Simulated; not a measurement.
Reactions of C$_{2}$H$_{7}$BO$_{2}$S (`BSC(O)OC`).

Isolated molecules relaxed with PBE0-D4/def2-TZVP; ΔE leaves out vibrations. CCSD(T)/CBS is the MP2 limit (def2-TZVPP, def2-QZVPP) plus CCSD(T) − MP2 in def2-TZVPP, frozen cores. This one scheme is used for every species. Double bonds are as drawn, so ΔE can hold a change between cis and trans. Functionals use def2-TZVPP. For Ge, Se outer-core shells are correlated without core-valence functions, which leaves a few kJ/mol of doubt a bond. Scalar relativity is left out up to krypton. One conformer a species, not always the lowest.

| reaction | B2PLYP (kcal/mol) |
| --- | --- |
| `BSC(O)OC` + `OC(F)CF` → `B[C@@H](F)[C@H](O)F` + `COC(O)S` | 28.5 |
| `BSC(O)OC` + H₂Se → `COC(O)[SeH]` + `BS` | 2.5 |
| `BSC(O)OC` + `CN[SiH2]N` → `BN[SiH2]NC` + `COC(O)S` | -7.8 |
| `BSC(O)OC` + `C[NH][ZnH]` → `B[N](C)[ZnH]` + `COC(O)S` | -12.7 |
| `BSC(O)OC` + `O[SiH2][GeH2][F]` → `BO[SiH2][GeH2][F]` + `COC(O)S` | -6.7 |
| `BSC(O)OC` + `N[BH][GeH3]` → `[BH2][GeH2][BH]N` + `COC(O)S` | 29.2 |
| `BSC(O)OC` + H₂S → `COC(O)S` + `BS` | 2.3 |
| `BSC(O)OC` + `[AlH3]` → `[BH2][AlH2]` + `COC(O)S` | 34.1 |
| `BSC(O)OC` + `C/C=C\C` → `C/C=C\CC` + `BSC(O)O` | -8.7 |
| `BSC(O)OC` + `O[SiH2]F` → `CO[SiH2]F` + `BSC(O)O` | 3.2 |

**Question.** Give the CCSD(T)/CBS values in the same order. (Estimate.)

**Answer.** The program gave: 28.3, 2.9, -7.4, -12.7, -5.7, 27.8, 2.8, 33.3, -9.5, 3.8 kcal/mol.

Largest T1 diagnostic: 0.016, for `B[N](C)[ZnH]`.

Wall-clock times of runs on species here (3 to 15 atoms): PBE0-D4/def2-TZVPP single point (23 runs), 0.25 to 4.6 s each on 2 to 4 threads, plus one NVIDIA H100 GPU for one of the runs; CCSD(T)/def2-TZVPP single point (21 runs), 0.3 s to 6.8 min each on 2 to 4 threads, plus one NVIDIA H100 GPU for one of the runs. They ran on various AMD EPYC, Arm Neoverse and Intel Xeon processors (where recorded). Some hosts and some GPUs were shared, and the program was a development build.
